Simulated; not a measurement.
`[CH3][Al]([SH])[Cl]` + `O=C/C=C\O` → `[CH3][Al-]1([Cl])[O]C=CC=[O+]1` + H₂S at 500 K and 1 bar (ligand exchange at the Al–S bond).

Gas-phase electronic energies from the program, PBE0-D4/def2-TZVP geometries. CCSD(T)/CBS adds triple-zeta CCSD(T) − MP2 to the extrapolated MP2 energy (def2 sets, frozen cores). This one scheme is used for every species. Each species was taken in one conformer, which may not be the lowest.

```csv
species,CCSD(T)/CBS energy (Eh),H − E (kJ/mol),S (J/(mol·K))
`[CH3][Al]([SH])[Cl]`,-1140.16049,166.6,412.3
`O=C/C=C\O`,-266.88308,210.8,335.2
`[CH3][Al-]1([Cl])[O]C=CC=[O+]1`,-1008.12664,315.8,494.7
H₂S,-398.97279,57.0,224.0
```

H − E and S are ideal-gas, rigid-rotor, harmonic terms from PBE0-D4/def2-TZVP, for one conformer and one mirror image of each species. 1 Eh = 2625.50 kJ/mol, R = 8.31446 J/(mol·K).

Question: By hand: ΔE, ΔH, ΔS and ΔG.

Answer: ΔE = (-1008.12664) + (-398.97279) − (-1140.16049) − (-266.88308) = -0.05586 Eh = -146.7 kJ/mol. Δ(H − E) = 315.8 + 57.0 − 166.6 − 210.8 = -4.6, so ΔH = -151.3 kJ/mol. ΔS = 494.7 + 224.0 − 412.3 − 335.2 = -28.8 J/(mol·K). ΔG = -151.3 − 500 × (-28.8)/1000 = -136.9 kJ/mol.

Question: By hand: the equilibrium constant, and the temperature at which ΔG would vanish if ΔH and ΔS stayed fixed.

Answer: log₁₀ K = −ΔG/(RT ln 10) = 14.3. ΔG = 0 at ΔH/ΔS = 5253 K, far beyond where these terms or the molecules hold.

ΔH outweighs TΔS. A doubt of 5 kJ/mol in ΔE shifts log₁₀ K by 0.5 here. Other conformers and mirror images would add mixing entropy, several J/(mol·K) or more a flexible species. Modes under 60 cm⁻¹, often nearly free rotors, make the harmonic entropy too high. These are equilibria of isolated gas molecules and say nothing of rates. Largest T1 diagnostic: 0.018 (customary marks: 0.02 for closed shells, 0.045 for open ones).

Wall times of runs on species here (3 to 14 atoms): PBE0-D4/def2-TZVP relaxation (4 runs), 0.6 to 56 s each on 2 threads, plus one NVIDIA H100 GPU for one of the runs; PBE0-D4/def2-TZVP vibrational analysis (4 runs), 2.9 s to 2.3 min each on 2 threads, plus one NVIDIA H100 GPU for one of the runs. The processor was AMD EPYC 7R13 (where recorded). Some hosts and some GPUs were shared with other jobs. The program was a development build.
